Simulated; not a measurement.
The numbers below are computed, except where a source is named.
Hs14+, 94 electrons, occupied as [Rn] 5f8.

Code: a radial shooting solver on a logarithmic mesh with Libxc functionals. Model: Dirac Kohn-Sham, Slater X-alpha with alpha = 0.81, spin-unpolarised, spherical densities, finite nucleus; open shells fill j = l - 1/2 first; Fermi nuclear charge, rms radius 5.97 fm (estimated from 0.836 A^(1/3) + 0.57 fm).

Energy parts (hartree):
total: -42898.2257
kinetic: 58920.9307
electron-nucleus: -115601.3153
Hartree: 14524.1075
exchange: -741.9487

Orbitals (lengths in bohr, moments of r in powers of bohr; r(max) is where P^2 peaks):
| orbital | occ. | eigenvalue (hartree) | r(max) | <1/r> | <r^2> | small-component weight |
|---|---|---|---|---|---|---|
| 1s1/2 | 2 | -6392.622 | 0.005810 | 169.8 | 0.0001601 | 1.88e-01 |
| 2s1/2 | 2 | -1286.118 | 0.03713 | 44.93 | 0.002286 | 4.59e-02 |
| 2p1/2 | 2 | -1252.093 | 0.02477 | 45.35 | 0.001494 | 4.65e-02 |
| 2p3/2 | 4 | -926.5425 | 0.03608 | 27.55 | 0.002641 | 3.60e-02 |
| 3s1/2 | 2 | -349.2162 | 0.1063 | 15.91 | 0.01500 | 1.61e-02 |
| 3p1/2 | 2 | -332.5824 | 0.09695 | 15.92 | 0.01315 | 1.62e-02 |
| 3p3/2 | 4 | -254.4488 | 0.1189 | 11.18 | 0.01911 | 1.31e-02 |
| 3d3/2 | 4 | -228.0809 | 0.09014 | 11.08 | 0.01403 | 1.30e-02 |
| 3d5/2 | 6 | -214.0946 | 0.09563 | 10.32 | 0.01556 | 1.23e-02 |
| 4s1/2 | 2 | -105.2501 | 0.2351 | 6.806 | 0.06750 | 6.22e-03 |
| 4p1/2 | 2 | -97.18467 | 0.2294 | 6.726 | 0.06568 | 6.15e-03 |
| 4p3/2 | 4 | -75.16445 | 0.2699 | 5.104 | 0.08998 | 4.95e-03 |
| 4d3/2 | 4 | -62.47358 | 0.2558 | 4.939 | 0.08584 | 4.73e-03 |
| 4d5/2 | 6 | -58.76804 | 0.2665 | 4.668 | 0.09287 | 4.47e-03 |
| 4f5/2 | 6 | -42.06996 | 0.2186 | 4.453 | 0.08036 | 4.13e-03 |
| 4f7/2 | 8 | -40.99027 | 0.2232 | 4.352 | 0.08346 | 4.02e-03 |
| 5s1/2 | 2 | -33.87665 | 0.4694 | 3.158 | 0.2616 | 2.34e-03 |
| 5p1/2 | 2 | -30.31808 | 0.4745 | 3.059 | 0.2721 | 2.24e-03 |
| 5p3/2 | 4 | -24.03213 | 0.5504 | 2.439 | 0.3663 | 1.77e-03 |
| 5d3/2 | 4 | -18.75484 | 0.5698 | 2.250 | 0.4116 | 1.56e-03 |
| 5d5/2 | 6 | -17.80936 | 0.5913 | 2.143 | 0.4433 | 1.46e-03 |
| 5f5/2 | 6 | -11.52399 | 0.6346 | 1.827 | 0.5727 | 1.11e-03 |
| 5f7/2 | 2 | -11.31353 | 0.6456 | 1.790 | 0.5923 | 1.08e-03 |
| 6s1/2 | 2 | -12.97869 | 0.9095 | 1.506 | 0.9761 | 7.97e-04 |
| 6p1/2 | 2 | -11.59851 | 0.9475 | 1.424 | 1.073 | 7.31e-04 |
| 6p3/2 | 4 | -9.90585 | 1.092 | 1.189 | 1.404 | 5.86e-04 |

The highest occupied level is 6p3/2 at -269.55 eV. The electron density at the nucleus is 2.456e+07 e/bohr^3. The density falls to 0.001 e/bohr^3 at r = 2.26 bohr. For comparison, the ionisation energy in NIST's Atomic Spectra Database is 314 eV (theoretical). In exact Kohn-Sham theory the highest level is minus the ionisation energy, but local and semilocal functionals leave it too shallow, through self-interaction and a potential that decays too fast; potentials with the right tail come closer.

Beside tabulated values, note that spin-unpolarised runs miss the spin-polarisation part of the exchange energy of open shells.

The calculation behind this took 0.14 s (wall time) on one thread (processor not recorded).
